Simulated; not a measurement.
Reactions of C$_{2}$H$_{5}$AlO (`[OH][Al]1[CH2][CH2]1`).

Calculated with an electronic-structure code (gas phase, PBE0-D4/def2-TZVP geometries, no zero-point term in ΔE). CBS: MP2 limit from def2 TZ/QZ plus the TZ coupled-cluster correction, frozen cores. This one scheme is used for every species, atoms too. Functionals use def2-TZVPP. Open shells (•) are unrestricted, without spin–orbit coupling. Spin–orbit coupling would lower the free atoms: a little for Al, C, O. def2 core potentials past Kr. For I, In, Mo outer-core shells are correlated without core-valence functions, so the limit isn't a true one: a few kJ/mol of doubt a bond, and 10 to 20 or more in all where bonds break to atoms. One conformer a species, not always the lowest.

| reaction | B2PLYP (kJ/mol) | CCSD(T)/CBS(def2) (kJ/mol) |
| --- | --- | --- |
| `[OH][Al]1[CH2][CH2]1` + HCl → `[Cl][Al]1[CH2][CH2]1` + H₂O | -27 | -32 |
| `[OH][Al]1[CH2][CH2]1` + `[NH2][InH][OH]` → `[NH2][Al]1[CH2][CH2]1` + `[OH][InH][OH]` | 18 | 19 |
| `[OH][Al]1[CH2][CH2]1` → `C[CH]1[O][AlH]1` | 74 | 78 |
| `[OH][Al]1[CH2][CH2]1` + `CO[CH2][AlH][SiH3]` → `[SiH3][AlH][Al]1[CH2][CH2]1` + `COCO` | 113 | 114 |
| `[OH][Al]1[CH2][CH2]1` + `[OH][Mo](=[S])(=[S])[Cl]` → `[Cl][Al]1[CH2][CH2]1` + `[OH][Mo]([OH])(=[S])=[S]` | 14 | 12 |
| `[OH][Al]1[CH2][CH2]1` + `[AlH2][SiH3]` → `[SiH3][AlH][Al]1[CH2][CH2]1` + H₂O | 92 | 83 |
| `[OH][Al]1[CH2][CH2]1` + HI → `[I][Al]1[CH2][CH2]1` + H₂O | -21 | -32 |
| `[OH][Al]1[CH2][CH2]1` → Al• + 2 C• + 5 H• + O• | 3290 | 3331 |
| `[OH][Al]1[CH2][CH2]1` → `[CH3][AlH][CH]=O` | 78 | 87 |
| `[OH][Al]1[CH2][CH2]1` + `CC(Cl)C=N` → `N=[CH][Al]1[CH2][CH2]1` + `CC(O)Cl` | 188 | 192 |

Largest T1 diagnostic: 0.025, for `[OH][Mo]([OH])(=[S])=[S]`, so its coupled-cluster energy is less sure.

Wall times of runs on species here (2 to 14 atoms): PBE0-D4/def2-TZVPP single point (20 runs), 0.2 to 5.5 s each; PBE0-D4/def2-TZVP vibrational analysis (17 runs), 0.8 s to 3.7 min each. They ran on 2 to 4 threads of various AMD EPYC, Arm Neoverse and Intel Xeon processors (where recorded). Some hosts were shared with other jobs. The program was a development build.
